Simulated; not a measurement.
Reactions of Ge2H12Si3, SMILES `[SiH3][GeH2][SiH2][SiH2][GeH3]`.

Calculated with an electronic-structure code (gas phase, PBE0-D4/def2-TZVP geometries, no zero-point term in ΔE). CCSD(T)/CBS is the MP2 limit (def2-TZVPP, def2-QZVPP) plus CCSD(T) − MP2 in def2-TZVPP, frozen cores. This one scheme is used for every species. No spin–orbit coupling; open shells (•) take unrestricted orbitals. For Ge outer-core shells are correlated without core-valence functions, which leaves a few kJ/mol of doubt a bond. Scalar relativity is left out up to krypton. Each species was taken in one conformer, which may not be the lowest.

Order these by ΔE at CCSD(T)/CBS, lowest first. (Best estimate.)
A. `[SiH3][GeH2][SiH2][SiH2][GeH3]` + ethanol → `O[SiH2][SiH2][GeH3]` + `C[CH2][GeH2][SiH3]`
B. `[SiH3][GeH2][SiH2][SiH2][GeH3]` + `[SiH3][GeH2][Cl]` → `[SiH3][GeH2][GeH2][SiH2][SiH2][GeH3]` + `[SiH3]Cl`
C. `[SiH3][GeH2][SiH2][SiH2][GeH3]` + disiloxane → `[SiH3][O][GeH2][SiH3]` + `[SiH3][SiH2][SiH2][GeH3]`
D. `[SiH3][GeH2][SiH2][SiH2][GeH3]` + `C#C[SiH3]` → `C#[C][GeH2][SiH3]` + `[SiH3][SiH2][SiH2][GeH3]`
E. `[SiH3][GeH2][SiH2][SiH2][GeH3]` → `[SiH3][GeH2][SiH2][GeH2][SiH3]`
F. `[SiH3][GeH2][SiH2][SiH2][GeH3]` → `[SiH2][GeH3]`• + `[SiH2][GeH2][SiH3]`•
G. `[SiH3][GeH2][SiH2][SiH2][GeH3]` + `[NH2][AlH2]` → `[AlH2][NH][SiH2][GeH3]` + `[SiH3][GeH2][SiH3]`
H. `[SiH3][GeH2][SiH2][SiH2][GeH3]` + `NC[SiH3]` → `[SiH3][SiH2][SiH2][GeH3]` + `N[CH2][GeH2][SiH3]`

A (-111.3 kJ/mol), B (-47.7 kJ/mol), G (-30.2 kJ/mol), E (-15.0 kJ/mol), H (+30.2 kJ/mol), D (+42.5 kJ/mol), C (+96.2 kJ/mol), F (+331.5 kJ/mol).

Largest T1 diagnostic: 0.013, for `[SiH2][GeH2][SiH3]`•.

Wall times of runs on species here (5 to 20 atoms): PBE0-D4/def2-TZVPP single point (20 runs), 0.85 to 6.5 s each on 2 to 8 threads, plus one NVIDIA H100 GPU for 4 of the runs; PBE0-D4/def2-TZVP vibrational analysis (12 runs), 13 s to 3.4 min each on 2 to 8 threads. They ran on various AMD EPYC, Arm Neoverse and Intel Xeon processors (where recorded). Some hosts and some GPUs were shared with other jobs. The program was a development build.
